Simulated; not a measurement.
Values are calculated unless marked as measured or tabulated.
Gd5+, configuration [Kr] 4d10 4f5 5s2 5p5 5d1 (not the ground configuration). Level of theory: scalar-relativistic Kohn-Sham, PBE, spin-polarised, spherical densities, finite nucleus; open shells are filled with parallel spins first (spin-orbit coupling, left out, can overturn this in heavy ions); Fermi nuclear charge, rms radius 5.1569 fm (a radial shooting solver on a logarithmic mesh with Libxc functionals).

Local quantities along the radius. ELF = 1/(1 + alpha^2) is the electron localisation function; alpha = (tau - tau_W)/tau_unif compares the Pauli kinetic energy density with that of the uniform gas (summed over spins); r v_xc is r times the local exchange-correlation potential of spin up (hartree bohr); s = |grad rho|/(2 (3 pi^2)^(1/3) rho^(4/3)) is the reduced gradient; 4 pi r^2 rho is in e/bohr. tau is taken from the large components.

r (bohr)	ELF	alpha	r v_xc	s	4 pi r^2 rho
0.001035	0.999	0.02395	-0.1194	0.8262	4.364
0.001195	0.999	0.02427	-0.1263	0.7705	5.516
0.00138	0.999	0.02477	-0.1347	0.7227	6.949
0.001582	0.999	0.02543	-0.1442	0.6841	8.613
0.001827	0.999	0.02636	-0.1558	0.6495	10.77
0.002109	0.999	0.02759	-0.1691	0.6208	13.39
0.002436	0.999	0.02918	-0.1844	0.5975	16.56
0.002791	0.999	0.03111	-0.2005	0.5799	20.13
0.003223	0.999	0.03371	-0.2194	0.5659	24.56
0.003723	0.999	0.03706	-0.2403	0.5564	29.71
0.004265	0.998	0.04114	-0.2618	0.5513	35.24
0.004925	0.998	0.04678	-0.2863	0.5500	41.76
0.005688	0.997	0.05430	-0.3124	0.5531	48.85
0.006517	0.996	0.06383	-0.3382	0.5600	55.88
0.007526	0.994	0.07765	-0.3663	0.5718	63.38
0.008692	0.991	0.09720	-0.3946	0.5883	70.52
0.01004	0.984	0.1255	-0.4224	0.6096	76.80
0.0115	0.974	0.1647	-0.4474	0.6338	81.45
0.01328	0.951	0.2271	-0.4714	0.6627	84.54
0.01534	0.905	0.3232	-0.4922	0.6922	85.46
0.01757	0.825	0.4608	-0.5083	0.7153	84.35
0.0203	0.687	0.6744	-0.5216	0.7240	81.59
0.02344	0.521	0.9591	-0.5318	0.7006	78.23
0.02685	0.393	1.242	-0.5404	0.6352	75.87
0.03101	0.330	1.426	-0.5545	0.5222	75.80
0.03582	0.346	1.374	-0.5880	0.3977	79.47
0.04136	0.438	1.133	-0.6493	0.3093	87.07
0.04739	0.564	0.8795	-0.7217	0.2801	96.66
0.05473	0.680	0.6856	-0.7957	0.2992	106.6
0.06321	0.739	0.5938	-0.8547	0.3509	112.9
0.07242	0.734	0.6026	-0.8902	0.4131	112.8
0.08363	0.652	0.7302	-0.9042	0.4733	106.2
0.09658	0.499	1.001	-0.8984	0.4934	95.80
0.1107	0.370	1.304	-0.8901	0.4374	87.61
0.1278	0.346	1.376	-0.9178	0.3131	85.42
0.1476	0.453	1.099	-1.016	0.2235	90.63
0.1704	0.620	0.7825	-1.131	0.2316	98.21
0.1953	0.725	0.6163	-1.207	0.3086	100.0
0.2255	0.739	0.5950	-1.225	0.4314	90.88
0.2605	0.619	0.7846	-1.174	0.5653	72.20
0.2984	0.372	1.298	-1.085	0.6175	53.81
0.3446	0.223	1.868	-1.014	0.4427	42.54
0.398	0.326	1.437	-1.146	0.2000	42.31
0.456	0.577	0.8560	-1.292	0.1751	47.06
0.5266	0.723	0.6182	-1.399	0.2813	49.09
0.6081	0.721	0.6216	-1.414	0.4247	43.77
0.7023	0.607	0.8050	-1.346	0.5678	33.37
0.8047	0.430	1.150	-1.245	0.6554	23.59
0.9293	0.312	1.484	-1.158	0.6277	16.54
1.073	0.358	1.339	-1.149	0.5334	12.85
1.23	0.517	0.9667	-1.175	0.5334	10.75
1.42	0.650	0.7330	-1.164	0.6663	8.466
1.64	0.660	0.7175	-1.083	0.9163	5.824
1.879	0.554	0.8971	-0.9387	1.278	3.490
2.17	0.339	1.398	-0.7528	1.865	1.695
2.506	0.133	2.550	-0.6161	2.810	0.6837
2.894	0.036	5.195	-0.5427	4.422	0.2289
3.316	0.008	11.01	-0.4633	7.158	0.06807
3.829	0.001	26.87	-0.3385	12.83	0.01523
4.422	0.000	76.17	-0.2103	25.32	0.002623
5.067	0.000	247.3	-0.1173	53.48	0.0003713

On this mesh the ELF has minima near r = 0.031, 0.13, 0.34, 0.93 bohr, which separate the shells, and maxima near 0.063 (0.74), 0.23 (0.74), 0.53 (0.72), 1.6 (0.66).

Self-consistent cycle (total energy in hartree, residual of the potential): 1: -11245.70733, 2e+01; 2: -11259.53642, 9e+00; 3: -11263.90983, 7e-01; 4: -11263.89235, 8e-01; 5: -11263.96184, 9e-02; 6: -11263.96599, 9e-03; 7: -11263.96602, 1e-03; 8: -11263.96603, 2e-04; 9: -11263.96603, 6e-05; 10: -11263.96603, 2e-05; 11: -11263.96603, 5e-06; 12: -11263.96603, 2e-06; 13: -11263.96603, 1e-07; 14: -11263.96603, 9e-09.

Run time: the calculation behind this took 0.3 s of wall time on one thread of Intel Xeon Platinum 8488C. The host was shared, so the time is rough.
